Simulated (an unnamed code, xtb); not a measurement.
PBE against PBE0 for C3H10Ge, multiplicity 1. Each level is taken at its own relaxed geometries (xtb for GFN2-xTB; the unnamed code for the rest; where no basis is named, def2-TZVP; DFT functionals carry a dispersion term only where D3 is named).

The structure compared is the lowest at PBE0 among those that both levels reach and that pass the checks made (modes over 15 cm⁻¹, clear bonding, no singlet with degenerate open orbitals and, where defined, T1 under 0.022 for singlets or 0.03 for open shells and <S²> within 0.1 of the pure value). Its geometry at PBE0:

```xyz
14

C     -1.0366    -1.5364    -0.1031
C      1.7908    -0.1326     0.4703
C     -0.8234     1.6636    -0.0131
Ge     0.0985     0.0076    -0.5043
H     -1.2609    -1.5754     0.9649
H     -1.9790    -1.4749    -0.6501
H     -0.5373    -2.4655    -0.3834
H      2.3195    -1.0470     0.1957
H      1.6085    -0.1510     1.5468
H      2.4370     0.7178     0.2458
H     -1.0448     1.6721     1.0561
H     -1.7634     1.7584    -0.5594
H     -0.2042     2.5325    -0.2427
H      0.3952     0.0306    -2.0235
```
Charge 0, spin multiplicity 1.

| quantity | GFN2-xTB | PBE | PBE0 | PBE − PBE0 |
|---|---|---|---|---|
| C[CH](C)[GeH3] (Cs) above [CH3][GeH]([CH3])[CH3] (C3v) (kcal/mol) | -4.2 | 16.8 | 16.9 | -0.1 |
| C[CH2][GeH2][CH3] (C1) above [CH3][GeH]([CH3])[CH3] (C3v) (kcal/mol) | -1.1 | 9.3 | 9.4 | -0.1 |
| CC[CH2][GeH3] (C1) above [CH3][GeH]([CH3])[CH3] (C3v) (kcal/mol) | -5.2 | 16.5 | 16.5 | +0.1 |
| mean C–Ge bond (Å) | 1.977 | 1.974 | 1.958 | +0.016 |
| mean C–H bond (Å) | 1.086 | 1.098 | 1.092 | +0.007 |
| mean Ge–H bond (Å) | 1.517 | 1.559 | 1.548 | +0.011 |
| highest mode (cm⁻¹) | 3027 | 3068 | 3148 | -80 |
| harmonic zero-point energy (kcal/mol) | 72.08 | 71.60 | 73.70 | -2.10 |

Energy differences are electronic, without zero-point terms. The ab initio and DFT runs are restricted. Only some starts were tried; other isomers or loose complexes may lie lower. Modes are matched by rank, not by symmetry. 

PBE0 is itself an approximate functional, so these are differences between two approximations. Differences are taken before rounding.
The multiplicity was held at 1; other spin states were not compared, and one may lie lower.
Bonds are judged by distance (1.2 times the sum of covalent radii, 1.32 for bridging hydrogen, 1.5 where pieces are held stiffly; atoms across a flat four-ring of two O, N, S or halogen bridges, and doubly bridged s-block atoms, are not joined).
